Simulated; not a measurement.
`C[SiH](F)B[SiH3]` + CH₃SH → `CSB[SiH3]` + `C[SiH2]F` at 600 K and 1 bar (cleavage of the B–Si bond).

Program: an electronic-structure code. Geometries: PBE0-D4/def2-TZVP. ΔE: electronic, gas phase. CBS: MP2 limit from def2 TZ/QZ plus the TZ coupled-cluster correction, frozen cores. This one scheme is used for every species. One conformer a species, not always the lowest.

```json
{"species": "`C[SiH](F)B[SiH3]`", "CCSD(T)/CBS energy (Eh)": "-745.64129", "H − E (kJ/mol)": "301.6", "S (J/(mol·K))": "516.9"}
{"species": "CH₃SH", "CCSD(T)/CBS energy (Eh)": "-438.22835", "H − E (kJ/mol)": "152.3", "S (J/(mol·K))": "296.8"}
{"species": "`CSB[SiH3]`", "CCSD(T)/CBS energy (Eh)": "-753.91766", "H − E (kJ/mol)": "263.0", "S (J/(mol·K))": "445.0"}
{"species": "`C[SiH2]F`", "CCSD(T)/CBS energy (Eh)": "-430.00374", "H − E (kJ/mol)": "191.3", "S (J/(mol·K))": "351.0"}
```

H − E and S are ideal-gas, rigid-rotor, harmonic terms from PBE0-D4/def2-TZVP, for one conformer and one mirror image of each species. 1 Eh = 2625.50 kJ/mol, R = 8.31446 J/(mol·K).

By hand: ΔE, ΔH, ΔS and ΔG.

ΔE = (-753.91766) + (-430.00374) − (-745.64129) − (-438.22835) = -0.05176 Eh = -135.9 kJ/mol. Δ(H − E) = 263.0 + 191.3 − 301.6 − 152.3 = 0.4, so ΔH = -135.5 kJ/mol. ΔS = 445.0 + 351.0 − 516.9 − 296.8 = -17.7 J/(mol·K). ΔG = -135.5 − 600 × (-17.7)/1000 = -124.9 kJ/mol.

By hand: the equilibrium constant, and the temperature at which ΔG would vanish if ΔH and ΔS stayed fixed.

log₁₀ K = −ΔG/(RT ln 10) = 10.9. ΔG = 0 at ΔH/ΔS = 7655 K, far beyond where these terms or the molecules hold.

ΔH outweighs TΔS. A doubt of 5 kJ/mol in ΔE shifts log₁₀ K by 0.4 here. Other conformers and mirror images would add mixing entropy, several J/(mol·K) or more a flexible species. Modes under 60 cm⁻¹, often nearly free rotors, make the harmonic entropy too high. These are equilibria of isolated gas molecules and say nothing of rates. Largest T1 diagnostic: 0.015 (customary marks: 0.02 for closed shells, 0.045 for open ones).

Wall-clock times of runs on species here (6 to 13 atoms): PBE0-D4/def2-TZVP relaxation (4 runs), 2.7 s to 1.9 min each; PBE0-D4/def2-TZVP vibrational analysis (4 runs), 7.5 s to 3.2 min each. They ran on 2 to 4 threads of various AMD EPYC, Arm Neoverse and Intel Xeon processors (where recorded). Some hosts were shared, so the times are rough. The program was a development build.
